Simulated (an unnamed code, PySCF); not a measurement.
C₂H₈OS₂Si (SMILES CO[Si](C)(S)S), singlet, geometry from GFN2-xTB. Base run: CASSCF(6,5)/STO-3G (PySCF).

PySCF was given this input:
```python
from pyscf import gto, scf, mcscf
import numpy

mol = gto.M(
    atom='''
C     2.25110933   -1.31852991   -0.26461574
O     1.41484791   -0.22047710   -0.51036526
Si   -0.16609210   -0.07638510   -0.20663171
C    -1.30321306   -1.28884079   -1.11748414
S    -0.45167210    1.96877394   -0.79550012
S    -0.55171370   -0.38893826    1.90955671
H     2.06769258   -2.10461340   -0.99895297
H     3.28071228   -0.97333890   -0.34984767
H     2.08022106   -1.71973069    0.73657761
H    -2.35053500   -1.07709566   -0.92495178
H    -1.11429467   -2.31085425   -0.80046362
H    -1.14434074   -1.23326677   -2.19098061
H    -1.70070635    2.04585456   -0.36060362
H     0.25455187    0.57310671    2.33268249
''',
    basis='sto-3g',
    verbose=4,
)

mf = scf.RHF(mol)
mf.kernel()
mc = mcscf.CASSCF(mf, 5, 6)
mc.fix_spin_(ss=0.0)
mc.kernel()
occ = numpy.linalg.eigvalsh(mc.fcisolver.make_rdm1(mc.ci, mc.ncas, mc.nelecas))[::-1]
ss = mc.fcisolver.spin_square(mc.ci, mc.ncas, mc.nelecas)[0]
print('natural occupations', occ.round(4), ' <S^2>', round(ss, 4))
```

Programs used: unnamed code, PySCF; a row that names a program was run with it.

Each row names what was changed in the base input (with any setting that the change needs).

```json
[
 {"change": "base", "ΔE vs base (mEh)": "0.000", "natural occupations": "2.00 1.98 1.97 0.03 0.02", "<S^2> of the state": "0.00", "outcome": "converged"},
 {"change": "state_average = 2 states", "ΔE vs base (mEh)": "-", "natural occupations": "-", "<S^2> of the state": "-", "outcome": "not converged"},
 {"change": "code = unnamed; correction = SC-NEVPT2, all electrons", "ΔE vs base (mEh)": "(withheld)", "natural occupations": "-", "<S^2> of the state": "-", "outcome": "converged"},
 {"change": "active space = 6 electrons, 7 orbitals", "ΔE vs base (mEh)": "-14.650", "natural occupations": "1.98 1.97 1.97 0.03 0.02 0.02 0.00", "<S^2> of the state": "0.00", "outcome": "converged"},
 {"change": "orbitals = fixed (CASCI); correction = SC-NEVPT2", "ΔE vs base (mEh)": "(withheld)", "natural occupations": "2.00 2.00 1.99 0.01 0.00", "<S^2> of the state": "0.00", "outcome": "converged"},
 {"change": "active space = 8 electrons, 9 orbitals", "ΔE vs base (mEh)": "-33.394", "natural occupations": "1.98 1.98 1.97 1.97 0.03 0.03 0.02 0.02 0.00", "<S^2> of the state": "0.00", "outcome": "converged"},
 {"change": "orbitals = fixed (CASCI)", "ΔE vs base (mEh)": "20.530", "natural occupations": "2.00 2.00 1.99 0.01 0.00", "<S^2> of the state": "0.00", "outcome": "converged"},
 {"change": "active space = 6 electrons, 4 orbitals", "ΔE vs base (mEh)": "13.313", "natural occupations": "2.00 2.00 1.98 0.03", "<S^2> of the state": "0.00", "outcome": "converged"},
 {"change": "conv_tol = 1e-5", "ΔE vs base (mEh)": "0.040", "natural occupations": "2.00 1.98 1.97 0.03 0.02", "<S^2> of the state": "0.00", "outcome": "converged"},
 {"change": "correction = SC-NEVPT2", "ΔE vs base (mEh)": "(withheld)", "natural occupations": "2.00 1.98 1.97 0.03 0.02", "<S^2> of the state": "0.00", "outcome": "converged"},
 {"change": "fix_spin_ = off", "ΔE vs base (mEh)": "0.000", "natural occupations": "2.00 1.98 1.97 0.03 0.02", "<S^2> of the state": "0.00", "outcome": "converged"}
]
```

Complete the blanks.


- code = unnamed; correction = SC-NEVPT2, all electrons, ΔE vs base (mEh): -203.5
- orbitals = fixed (CASCI); correction = SC-NEVPT2, ΔE vs base (mEh): -196.2
- correction = SC-NEVPT2, ΔE vs base (mEh): -200.8

Active orbitals are taken around the Fermi level unless the row says otherwise; CASSCF can end in different local minima, and two programs can end on different orbitals. State-averaged rows give the lowest state.
